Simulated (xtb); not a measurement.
A geometry relaxed with xtb with GFN2-xTB, charge 0, multiplicity 1:

```xyz
7

C      0.2749     1.0666    -1.4151
C      0.0132     0.2656    -0.5524
N     -0.3459    -0.7168     0.2421
C     -0.1880    -0.7624     1.4911
H      0.5094     1.7734    -2.1517
H     -0.5394    -1.6454     2.0060
H      0.2758     0.0191     2.0967
```

Problem. Write the SMILES and the bond lengths and angles.

Solution. `C#CN=C`
Bond lengths (Å): C1–C2 1.206, C1–H5 1.047, C2–N3 1.313, N3–C4 1.260, C4–H6 1.081, C4–H7 1.092. Angles (°): C2–C1–H5 179.0, C1–C2–N3 171.4, C2–N3–C4 126.3, N3–C4–H6 117.5, N3–C4–H7 125.3, H6–C4–H7 117.3.
